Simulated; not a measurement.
Results of a calculation; reference values are marked as such.
The dysprosium ion Dy4+, configuration [Xe] 4f8. Level of theory: scalar-relativistic Kohn-Sham, RPBE, spin-polarised, spherical densities, finite nucleus; open shells are filled with parallel spins first (spin-orbit coupling, left out, can overturn this in heavy ions); Fermi nuclear charge, rms radius 5.2218 fm (a radial shooting solver on a logarithmic mesh with Libxc functionals).

X-ray form factor f0, the Fourier transform of the density (f0(0) = 62):

sin(theta)/lambda (1/angstrom)  f0 (electrons)
0.05                                    61.434
0.1                                     59.816
0.15                                    57.364
0.2                                     54.371
0.25                                    51.129
0.3                                     47.880
0.4                                     41.920
0.5                                     36.958
0.6                                     32.859
0.8                                     26.429
1                                       21.796
1.25                                    18.033
1.5                                     15.643
2                                       12.106

Run time: the calculation behind this took 0.37 s of wall time on one thread of Arm Neoverse N1. The host was shared with other jobs, which can slow a run.
